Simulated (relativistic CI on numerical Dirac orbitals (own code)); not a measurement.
# Forbidden lines of Fm L

Calculated at this level of theory: Dirac-Coulomb-Breit CI, separate exchange-only KLI orbitals for each configuration, QED by a radiative potential, unscaled Slater integrals (own radial code, finite nucleus).

Configurations in the expansion (outside the closed core [Ar] 3d10 4p6 4d10): 4s2 4f5, 4s2 4f4 5s, 4s2 4f4 5p, 4s2 4f3 5s2, 4s 4f6, 4s2 4f3 5s 5p, 4s2 4f3 5p2, 4s2 4f4 6s. Levels of other configurations are missing.

```
λ vac (nm)                 Lower                  Upper  Type   A (s⁻¹)  E lower (cm⁻¹)  E upper (cm⁻¹)
    36.908   4s2 4f5 4G°_5/2 [1]   4s2 4f5 4P°_5/2 [12]    M1  1.29e+04               0          270941
    45.941   4s2 4f5 6H°_5/2 [3]   4s2 4f5 2D°_5/2 [25]    M1  8.94e+04          157280          374952
    47.596   4s2 4f5 4F°_3/2 [4]   4s2 4f5 2D°_5/2 [25]    M1  3.74e+04          164851          374952
    48.778   4s2 4f5 6H°_7/2 [2]   4s2 4f5 2G°_7/2 [20]    M1  3.95e+04          143692          348704
    52.240   4s2 4f5 6H°_5/2 [3]   4s2 4f5 2G°_7/2 [20]    M1  1.23e+05          157280          348704
    53.381   4s2 4f5 6H°_7/2 [2]   4s2 4f5 6F°_5/2 [16]    M1  8.34e+04          143692          331024
    54.096   4s2 4f5 6H°_5/2 [3]   4s2 4f5 4F°_3/2 [18]    M1  1.36e+04          157280          342139
    54.390   4s2 4f5 4F°_3/2 [4]   4s2 4f5 2P°_1/2 [21]    M1  1.48e+05          164851          348708
    55.645   4s2 4f5 6H°_7/2 [2]   4s2 4f5 6H°_9/2 [15]    M1  2.11e+05          143692          323402
    56.406   4s2 4f5 4F°_3/2 [4]   4s2 4f5 4F°_3/2 [18]    M1  5.78e+04          164851          342139
    56.786   4s2 4f5 6H°_9/2 [7]   4s2 4f5 4G°_7/2 [24]    M1  6.89e+04          194539          370637
    57.556   4s2 4f5 6H°_5/2 [3]   4s2 4f5 6F°_5/2 [16]    M1  1.13e+05          157280          331024
    60.178   4s2 4f5 4F°_3/2 [4]   4s2 4f5 6F°_5/2 [16]    M1  6.71e+04          164851          331024
    60.357  4s2 4f5 2L°_15/2 [6]  4s2 4f5 4M°_17/2 [23]    M1  8.09e+04          188434          354113
    60.661   4s2 4f5 4G°_5/2 [1]    4s2 4f5 4F°_3/2 [4]    M1  6.28e+04               0          164851
    62.273   4s2 4f5 6F°_1/2 [5]   4s2 4f5 4F°_3/2 [18]    M1  9.71e+04          181556          342139
    63.581   4s2 4f5 4G°_5/2 [1]    4s2 4f5 6H°_5/2 [3]    M1  1.04e+05               0          157280
    65.341  4s2 4f5 6F°_7/2 [10]   4s2 4f5 6F°_9/2 [26]    M1  2.61e+04          226283          379325
    67.200  4s2 4f5 2L°_15/2 [6]  4s2 4f5 4M°_15/2 [17]    M1  9.45e+04          188434          337243
    67.264  4s2 4f5 6F°_7/2 [10]   4s2 4f5 2D°_5/2 [25]    M1  2.24e+04          226283          374952
    67.712   4s2 4f5 6H°_9/2 [7]  4s2 4f5 6H°_11/2 [19]    M1  7.24e+04          194539          342222
    69.593   4s2 4f5 4G°_5/2 [1]    4s2 4f5 6H°_7/2 [2]    M1  1.19e+05               0          143692
    71.165  4s2 4f5 4I°_11/2 [8]  4s2 4f5 4L°_13/2 [22]    M1  3.34e+04          208268          348787
    74.265  4s2 4f5 2K°_13/2 [9]  4s2 4f5 4L°_13/2 [22]    M1  5.99e+04          214134          348787
    74.653  4s2 4f5 4I°_11/2 [8]  4s2 4f5 6H°_11/2 [19]    M1  4.25e+04          208268          342222
    77.601   4s2 4f5 6H°_9/2 [7]   4s2 4f5 6H°_9/2 [15]    M1  2.18e+04          194539          323402
    77.848  4s2 4f5 2G°_9/2 [11]   4s2 4f5 6F°_9/2 [26]    M1  3.53e+04          250870          379325
    81.229  4s2 4f5 2K°_13/2 [9]  4s2 4f5 4M°_15/2 [17]    M1  1.17e+04          214134          337243
    81.686  4s2 4f5 6F°_7/2 [10]   4s2 4f5 2G°_7/2 [20]    M1  1.93e+04          226283          348704
    144.92   4s2 4f5 6H°_5/2 [3]   4s2 4f5 6F°_7/2 [10]    M1  7.10e+03          157280          226283
```

Terms are leading LS components. Brackets give the number of a level in order of energy, since labels repeat. The list gives strong lines, with weight on those to low levels, among the lowest 200 of 2907 levels, so that lines to higher ones, which can be the strongest, are missing. Levels whose partners in the same complex of configurations lie outside the list can be far off, and so can their lines. Rates are taken at the computed energies, electric ones in the length gauge.

At this charge energies of transitions that change n are usually good to better than 1 %, and those within a shell (Δn = 0) to a few per cent.

LS names give the leading component of a level, which can be under half, so a name can repeat, a term be missing and a line seem to break the LS rules.

The run behind this took 2.9 s (wall time) on one thread (processor not recorded).
